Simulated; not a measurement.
Values are calculated unless marked as measured or tabulated.
Np I, configuration [Rn] 5f4 6d1 7s2.

Code: a radial shooting solver on a logarithmic mesh with Libxc functionals. Model: scalar-relativistic Kohn-Sham, AM05, spin-polarised, spherical densities, finite nucleus; open shells are filled with parallel spins first (spin-orbit coupling, left out, can overturn this in heavy ions); Fermi nuclear charge, rms radius 5.7436 fm.

Energy parts (Ry):
total: -57469.7514
kinetic: 67781.8370
electron-nucleus: -145680.4337
Hartree: 21364.1405
exchange-correlation: -935.2952

Orbitals (lengths in bohr, moments of r in powers of bohr; <r^-3> diverges for s and p1/2):
orbital  occ.  eigenvalue (Ry)  <r^-3>   <1/r>
1s up       1        -8742.096       -   124.9
1s down     1        -8742.096       -   124.9
2s up       1        -1641.725       -   29.45
2s down     1        -1641.723       -   29.45
2p up       3        -1360.249   49690   24.48
2p down     3        -1360.247   49690   24.48
3s up       1        -416.0656       -   10.85
3s down     1        -416.0384       -   10.85
3p up       3        -338.0989   12100   9.454
3p down     3        -338.0706   12100   9.454
3d up       5        -271.2655    1333   8.763
3d down     5        -271.2426    1333   8.763
4s up       1        -106.7063       -   4.742
4s down     1        -106.6860       -   4.741
4p up       3        -81.22790    3201   4.161
4p down     3        -81.20942    3201   4.161
4d up       5        -55.89404   322.1   3.760
4d down     5        -55.87373   322.0   3.760
4f up       7        -29.16805   72.30   3.418
4f down     7        -29.13902   72.30   3.419
5s up       1        -23.93492       -   2.147
5s down     1        -23.84130       -   2.152
5p up       3        -16.00039   768.4   1.849
5p down     3        -15.87926   773.2   1.854
5d up       5         -7.73721   63.09   1.535
5d down     5         -7.58571   63.66   1.541
5f up       4         -0.37566   6.220  0.9637
5f down     0         -0.20995   6.100  0.9500
6s up       1         -3.73202       -  0.9204
6s down     1         -3.55885       -  0.9158
6p up       3         -1.81812   124.7  0.7294
6p down     3         -1.67181   121.1  0.7215
6d up       1         -0.19403   4.066  0.4164
6d down     0         -0.11593   3.246  0.3787
7s up       1         -0.33260       -  0.3201
7s down     1         -0.28089       -  0.3019
7p up       0         -0.08551   8.067  0.2103
7p down     0         -0.06841   6.256  0.1938

The highest occupied level is 6d up at -2.640 eV. The configuration is held as typed, so some empty levels lie below it. The electron density at the nucleus is 7.445e+06 e/bohr^3 (large components only).

The run behind this took 0.51 s of wall time on one thread (processor not recorded).
